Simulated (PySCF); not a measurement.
C₆H₄NOS (doublet state).
Atom-mapped SMILES: `[CH:1]#[C:2][C@@H:3]1[CH:4][C@@H:5]([C:6]#[N:7])[S@:8]1=[O:9]` (hydrogens: H10 on C1; H11 on C3; H12 on C4; H13 on C5)

Method: PySCF, UKS B3LYP, pcH-1 on C H N O S, non-relativistic, mean-field spin-orbit, GIAO. Geometry: GFN2-xTB, one conformer, isolated molecule. Couplings are sensitive to structure, and on GFN2-xTB geometries they can be far from those on DFT ones. Stability of the SCF solution: not tested.

Task: Where do the isotropic ENDOR lines of H11, H12, H13 and H10 fall at 343.6 mT, to first order?

Result: For S = 1/2 in fast tumbling each set of equivalent nuclei gives two lines, ν± = |νn ± a/2| to first order, with νn = g_N μN B/h and μN/h = 7.62259 MHz/T.

```json
{"nuclei": "H11", "isotope": "1H", "g_N": "5.5857", "νn (MHz)": "14.63", "a_iso (MHz)": "116.65", "lower line (MHz)": "43.70", "upper line (MHz)": "72.95"}
{"nuclei": "H12", "isotope": "1H", "g_N": "5.5857", "νn (MHz)": "14.63", "a_iso (MHz)": "-52.96", "lower line (MHz)": "11.85", "upper line (MHz)": "41.11"}
{"nuclei": "H13", "isotope": "1H", "g_N": "5.5857", "νn (MHz)": "14.63", "a_iso (MHz)": "30.46", "lower line (MHz)": "0.60", "upper line (MHz)": "29.86"}
{"nuclei": "H10", "isotope": "1H", "g_N": "5.5857", "νn (MHz)": "14.63", "a_iso (MHz)": "1.47", "lower line (MHz)": "13.90", "upper line (MHz)": "15.36"}
```

Task: Which pairs are centred on the nuclear Larmor frequency, and which on half the coupling?

Result: Centred on νn, since |a| < 2νn: H10. Centred on |a|/2 and split by 2νn: H11, H12 and H13.

Task: At what field would the lower line of H11 fall to zero frequency?

Result: Where νn = |a|/2, that is B = 58.33 MHz/(5.5857 × 7.62259 MHz/T) = 1370 mT, as far as first order holds there.

On one thread of an Arm Neoverse V2, no GPU (shared host), this took 91 s (grids of density and orbitals included) and 1.1 GiB of memory at its peak.
